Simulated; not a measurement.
Excited configurations of Lr II: one electron is placed in a higher orbital outside [Rn] 5f14 7s1. The ground configuration is [Rn] 5f14 7s2. Method: scalar-relativistic Kohn-Sham, BLYP, spin-polarised, spherical densities, point nucleus; open shells are filled with parallel spins first (spin-orbit coupling, left out, can overturn this in heavy ions); computed with a radial shooting solver on a logarithmic mesh with Libxc functionals. Excitation = E - E(ground); binding = E(ion) - E, where the ion is the core of charge +2; n* = 2/sqrt(2 binding) in atomic units, and the quantum defect is n - n*.

outer orbital  excitation (eV)  binding (eV)     n*  eigenvalue (eV)  <r> (bohr)
6d                       3.132        11.588  2.167           -7.671       2.743
6f                      11.120         3.599  3.889           -2.431       8.091
7p                       5.297         9.422  2.403           -7.042       4.281
7d                       9.864         4.856  3.348           -3.570       7.186
7f                      12.184         2.535  4.633           -1.860       13.70

The Delta-SCF ionisation energy is 14.719 eV (NIST Atomic Spectra Database: 14.54 eV, theoretical). Self-interaction in the functional shifts the binding energies and quantum defects, so they are the method's values and not measured ones.

Time and hardware: 7 timed runs behind this took 0.38 to 0.72 s of wall time each (median 0.41 s), on one thread (processor not recorded).
